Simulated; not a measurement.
Tuning the range parameter of LC-ωPBE so that −HOMO meets the ionisation energy; basis def2-SVP. System: RuCp(C5H4SiH3) (C10H12RuSi). The state is a singlet with charge 0. Geometry: r2SCAN-D4/def2-SVP. The ionised state is a doublet.

Geometry of the singlet:

```xyz
24

Ru   -0.3952   -0.3306    0.0309
C    -1.7724   -1.0355    1.5616
C    -0.9982    0.0538    2.0879
C     0.3844   -0.3339    2.0637
C     0.4659   -1.6618    1.5220
C    -0.8678   -2.0957    1.2120
H    -2.8580   -1.0583    1.4554
H    -1.3916    1.0039    2.4520
H     1.2255    0.2711    2.4064
H     1.3792   -2.2419    1.3829
H    -1.1459   -3.0645    0.7946
C     0.7370    1.0109   -1.2498
Si    2.1855    1.9571   -0.5578
C     0.7618   -0.3261   -1.8013
C    -0.5820   -0.7245   -2.1048
C    -1.4556    0.3551   -1.7455
C    -0.6506    1.4195   -1.2205
H     1.7176    2.8422    0.5518
H     2.8468    2.8224   -1.5866
H     3.2077    0.9997   -0.0368
H     1.6552   -0.9317   -1.9624
H    -0.8854   -1.6784   -2.5374
H    -2.5404    0.3672   -1.8569
H    -1.0234    2.3801   -0.8614
```

In the def2 sets Ru takes a core potential; there is no spin–orbit coupling.

```csv
ω (1/bohr),HOMO (eV),LUMO (eV),vertical IE (eV),HOMO + IE (eV)
0.1,-6.23,0.54,7.43,1.19
0.15,-6.88,1.07,7.46,0.58
0.2,-7.45,1.49,7.49,0.05
0.3,-8.29,2.10,7.53,-0.76
```

Question: Where does the tuning condition hold?

Answer: Near ω = 0.21 bohr⁻¹, by linear interpolation.

Time and hardware: 8 timed runs behind this (inputs of 24 atoms) needed 6.5 to 13 s of wall time each (median 10 s), on one NVIDIA H100 GPU, with 2 threads of AMD EPYC 7R13. Launch command: `dft run in.yaml --threads 2 --pin off --events-out ev --progress --plain --max-ram 32768MiB --backend cuda --devices 0, --max-vram 18GiB`. The hosts and some GPUs were shared, and the program was a development build.
